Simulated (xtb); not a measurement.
Cl$_{3}$Er (SMILES [Cl][Er]([Cl])[Cl]), quartet, at a GFN2-xTB geometry (such geometries of metal compounds can be far from the true shape) (GFN-xTB holds the 4f electrons in the core, so unpaired electrons go into valence orbitals and the state isn't the physical one).

The xtb input:
```
$ xtb mol.xyz --gfn 2 --uhf 3 --vipea --json

# file mol.xyz
4

Er     0.12289701     0.36847966     0.24914132
Cl     1.86868660    -0.78311988    -0.87755418
Cl    -0.95592314    -1.39457592     1.42011854
Cl    -1.40435151     0.70377715    -1.53912964
```

### Question
What is the computed vertical ionisation energy (with the method's empirical shift) (GFN2-xTB in xtb)?

### Answer
10.25 eV

### Question
Estimate the vertical electron affinity (with the method's empirical shift) that GFN2-xTB returns for this input.

### Answer
1.98 eV
